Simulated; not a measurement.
Isomers of C3H6BF, relaxed with PBE0-D4/def2-TZVP; electronic energies, one conformer each and not always the lowest. Functionals use def2-TZVPP; CBS adds triple-zeta CCSD(T) − MP2 to the MP2 limit of def2-TZVPP and def2-QZVPP.

Question: Order them by energy at frozen-core CCSD(T)/CBS, lowest first. (An estimate is asked.)
A. `B/C=C(/C)F`
B. `B/C(C)=C/F`
C. `B/C=C/CF`
D. `FC1BCC1`
E. `FB1CCC1`
F. `C[C@H]1B[C@@H]1F`
G. `CC1CB1F`
H. `C=C(F)BC`

Answer: E (0.0 kcal/mol), G (20.4 kcal/mol), H (42.2 kcal/mol), A (46.2 kcal/mol), B (48.9 kcal/mol), C (54.2 kcal/mol), D (56.2 kcal/mol), F (74.9 kcal/mol).

Question: How do B3LYP-D4, PBE-D4, MP2/CBS(def2), B2PLYP place them (kcal/mol, against `FB1CCC1`)? (Estimate.)

Answer: The calculation gave: 
| isomer | B3LYP-D4 | PBE-D4 | MP2/CBS(def2) | B2PLYP |
| --- | --- | --- | --- | --- |
| `CC1CB1F` | 18.7 | 19.0 | 20.3 | 19.3 |
| `FC1BCC1` | 56.0 | 53.8 | 57.3 | 56.7 |
| `B/C=C/CF` | 50.2 | 54.8 | 57.6 | 52.1 |
| `C=C(F)BC` | 37.8 | 41.0 | 45.9 | 40.1 |
| `C[C@H]1B[C@@H]1F` | 72.0 | 70.9 | 76.5 | 73.8 |
| `B/C=C(/C)F` | 41.3 | 44.4 | 48.9 | 43.3 |
| `B/C(C)=C/F` | 44.5 | 47.3 | 51.5 | 46.6 |

B3LYP here is the variant with VWN-RPA as its local correlation; programs differ in this.

Wall times of runs on species here (11 atoms): PBE-D4/def2-TZVPP single point (8 runs), 1.1 to 3.4 s each; CCSD(T)/def2-TZVPP single point (8 runs), 29 s to 2.9 min each. They ran on 4 threads of various Arm Neoverse and Intel Xeon processors. The hosts were shared, so the times are rough. The program was a development build.
